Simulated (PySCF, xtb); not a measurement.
CH5BOS, SMILES CSBO.

Geometry: B3LYP-D3(BJ)/def2-SVP. The values are those of a single conformer.

Computed with IEF-PCM-B3LYP/def2-SVP run with PySCF.

The values are the electrostatic part of the solvation free energy, E(continuum) − E(gas) at the gas-phase geometry, in a cavity of scaled van der Waals radii (PySCF's table); cavitation and dispersion terms are not included. In vacuum the orbital gap is 6.90 eV. The dipole moment in vacuum is 1.91 D.

Task: Estimate the values in water (ε = 78.36), dichloromethane (ε = 8.93), 2-propanol (ε = 19.26). (An estimate is asked for; the answer gives what the named calculation found.)

Result: 
```csv
solvent,ε,ΔG(elec) (kcal/mol),dipole (D),gap (eV)
water,78.36,-4.5,2.39,7.02
dichloromethane,8.93,-3.8,2.32,7.00
2-propanol,19.26,-4.2,2.36,7.01
```

For comparison, GFN2-xTB/ALPB(water) (xtb, at the GFN2-xTB geometry, all terms of that model) gives -5.0 kcal/mol.
